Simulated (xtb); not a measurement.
The aim was a calculation of H$_{5}$O$_{4}$Si (SMILES O[Si](O)(O)[OH2+]), charge +1, singlet, at a GFN2-xTB geometry with GFN2-xTB run with xtb.

xtb was given this input:
```
$ xtb mol.xyz --gfn 2 --chrg 1 --uhf 0 --alpb dmmso --json

# file mol.xyz
10

O      0.42300775    -0.34215206     1.57256308
Si     0.20866731    -0.06562924     0.02728980
O      0.05846469    -1.24648912    -1.02696932
O      0.88574575     1.28293584    -0.46060890
O     -1.56857171     0.38716528    -0.10415051
H      0.19299341    -1.12049991     2.07780759
H      0.74771201    -1.73532224    -1.47075513
H      1.58940578     1.76807453    -0.03392037
H     -1.81823817     1.30180993     0.09082315
H     -2.02238704     0.05306761    -0.89268722
```

It wrote (shortened):

```
   ID    Z sym.   atoms
    1    8 O      1, 3-5
    2   14 Si     2
    3    1 H      6-10

           -------------------------------------------------
          |                Calculation Setup                |
           -------------------------------------------------

########################################################################
[ERROR] Program stopped due to fatal error
-2- Could not setup defaults
-1- solv_model_loadInternalParam: solvent: 'dmmso' is not parametrized
########################################################################
```

Why isn't this the intended calculation, and what should change?

The solvent name is misspelt. The program stops before any SCF cycle: `-1- solv_model_loadInternalParam: solvent: 'dmmso' is not parametrized`. Mend: a solvent from the ALPB list, or none as in the mended run.
```diff
-$ xtb mol.xyz --gfn 2 --chrg 1 --uhf 0 --alpb dmmso --json
+$ xtb mol.xyz --gfn 2 --chrg 1 --uhf 0 --json
```
The mended run converges to -20.27908 Eh.
